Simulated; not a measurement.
K3+, configuration [Ne] 3s2 3p4.

Calculated with a radial shooting solver on a logarithmic mesh with Libxc functionals: Dirac Kohn-Sham, PW91, spin-unpolarised, spherical densities, point nucleus; open shells fill j = l - 1/2 first.

Energy parts (eV):
part                      energy
total                 -16306.277
kinetic                16421.785
electron-nucleus      -38183.402
Hartree                 6336.328
exchange-correlation    -880.987

Orbitals (lengths in bohr, moments of r in powers of bohr; <r^-3> diverges for s and p1/2):
orbital  occ.  eigenvalue (eV)  <r^-3>
1s1/2       2        -3566.926       -
2s1/2       2        -395.9514       -
2p1/2       2        -324.9203       -
2p3/2       4        -322.0130   153.6
3s1/2       2         -72.4389       -
3p1/2       2         -55.0656       -
3p3/2       2         -54.7355   17.54

The highest occupied level is 3p3/2 at -54.736 eV. For comparison, the ionisation energy in NIST's Atomic Spectra Database is 60.92 eV (semi-empirical). In exact Kohn-Sham theory the highest level is minus the ionisation energy, but local and semilocal functionals leave it too shallow, through self-interaction and a potential that decays too fast; potentials with the right tail come closer. The density falls to 0.001 e/bohr^3 at r = 2.90 bohr. Summed over all electrons, <r^2> = 12.37 bohr^2, which gives a Langevin (diamagnetic) susceptibility term of -9.8 x 10^-6 cm^3/mol.

Beside tabulated values, note that spin-unpolarised runs miss the spin-polarisation part of the exchange energy of open shells.

Time and hardware: the run behind this took 0.14 s of wall time on one thread (processor not recorded).
